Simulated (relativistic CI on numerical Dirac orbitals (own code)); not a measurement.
## Line list: Forbidden lines, Lr32+

Computed by Dirac-Coulomb-Breit CI, KLI orbitals optimised for each configuration, a model potential for QED, unscaled Slater integrals (own radial code, finite nucleus).

Configuration list (outside the closed core [Kr] 4d10 4f14): 5s²5p⁶5d³, 5s²5p⁶5d²5f, 5s²5p⁵5d⁴, 5s²5p⁶5d²5g, 5s²5p⁶5d²6s, 5s5p⁶5d⁴, 5s²5p⁶5d5f6s, 5s²5p⁶5d²6p, 5s5p⁶5d³5f, 5s²5p⁶5d6s6p, 5s²5p⁶5d5f², 5s²5p⁶5f³, 5s²5p⁶5f²5g, 5s²5p⁶5f²6s, 5s²5p⁶5f²6p, 5s²5p⁶5d5g², 5s²5p⁶5f5g², 5s²5p⁶5g³, 5s²5p⁶5g²6s, 5s²5p⁶5g²6p, 5s²5p⁶5d6s², 5s²5p⁶5f6s², 5s²5p⁶5g6s², 5s²5p⁶6s²6p, 5p⁶5d⁵, 5p⁵5d⁶, 5s²5p⁶5d5f6p, 5s²5p⁶5f5g6p, 5s²5p⁶5f6s6p, 5s²5p⁶5f6p². Double excitations out of closed p, d and f shells are left out; levels of such configurations are missing from the list, as are those of other unlisted configurations, and high levels can miss mixing partners. These lack a partner that the ground configuration has and come out too high: 5s5p⁶5d³5f.

```csv
λ vac (nm),Lower,Upper,Type,A (s⁻¹),log gf
39.710,5s²5p⁶5d³ ⁴F7/2 [8],5s²5p⁶5d³ ²D5/2 [19],M1,4.27e+04,-5.22
43.055,5s²5p⁶5d³ ⁴P3/2 [10],5s²5p⁶5d³ ²D5/2 [19],M1,8.18e+04,-4.87
44.925,5s²5p⁶5d³ ⁴P5/2 [12],5s²5p⁶5d³ ²D5/2 [19],M1,7.29e+04,-4.88
45.913,5s²5p⁶5d³ ²G7/2 [5],5s²5p⁶5d³ ²F7/2 [15],M1,2.47e+04,-5.20
46.368,5s²5p⁶5d³ ²G7/2 [5],5s²5p⁶5d³ ²D5/2 [14],M1,3.53e+04,-5.17
47.662,5s²5p⁶5d³ ⁴F5/2 [2],5s²5p⁶5d³ ⁴P3/2 [10],M1,5.94e+04,-5.09
47.810,5s²5p⁶5d³ ⁴P3/2 [10],5s²5p⁶5d³ ²P3/2 [18],M1,8.89e+04,-4.91
48.091,5s²5p⁶5d³ ²D5/2 [7],5s²5p⁶5d³ ²D3/2 [16],M1,7.26e+04,-5.00
48.259,5s²5p⁶5d³ ⁴P3/2 [3],5s²5p⁶5d³ ⁴P5/2 [12],M1,7.93e+04,-4.78
49.588,5s²5p⁶5d³ ⁴F7/2 [8],5s²5p⁶5d³ ²G9/2 [17],M1,1.29e+05,-4.32
49.999,5s²5p⁶5d³ ²H9/2 [6],5s²5p⁶5d³ ²H11/2 [13],M1,4.59e+04,-4.69
50.620,5s²5p⁶5d³ ⁴P3/2 [3],5s²5p⁶5d³ ⁴P3/2 [10],M1,1.36e+05,-4.68
52.076,5s²5p⁶5d³ ⁴P1/2 [4],5s²5p⁶5d³ ²P1/2 [11],M1,1.39e+05,-4.95
52.564,5s²5p⁶5d³ ⁴F5/2 [2],5s²5p⁶5d³ ⁴F7/2 [8],M1,1.60e+05,-4.28
52.990,5s²5p⁶5d³ ⁴F9/2 [9],5s²5p⁶5d³ ²G9/2 [17],M1,9.04e+04,-4.42
55.013,5s²5p⁶5d³ ⁴F3/2 [1],5s²5p⁶5d³ ⁴P3/2 [3],M1,8.68e+04,-4.80
56.309,5s²5p⁶5d³ ²G7/2 [5],5s²5p⁶5d³ ⁴F9/2 [9],M1,4.24e+04,-4.70
56.719,5s²5p⁶5d³ ²H9/2 [6],5s²5p⁶5d³ ⁴F9/2 [9],M1,7.26e+04,-4.46
58.992,5s²5p⁶5d³ ⁴F3/2 [1],5s²5p⁶5d³ ⁴F5/2 [2],M1,1.11e+05,-4.46
60.737,5s²5p⁶5d³ ²G7/2 [5],5s²5p⁶5d³ ⁴F7/2 [8],M1,3.68e+04,-4.79
```

Terms are leading LS components. Brackets give the number of a level in order of energy, since labels repeat. The list gives strong lines, with weight on those to low levels, among the lowest 200 of 2447 levels, so that lines to higher ones, which can be the strongest, are missing. Levels whose partners in the same complex of configurations lie outside the list can be far off, and so can their lines. Rates are taken at the computed energies, electric ones in the length gauge.

At this charge energies of transitions that change n are usually good to better than 1 %, and those within a shell (Δn = 0) to a few per cent. Terms inside the open d or f shell come out 10 to 20 % too wide with unscaled integrals.

LS names give the leading component of a level, which can be under half, so a name can repeat, a term be missing and a line seem to break the LS rules.

The calculation behind this took 2.2 s of wall time on one thread of Intel Xeon 6975P-C (Granite Rapids). The host was shared with other jobs, which can slow a run.
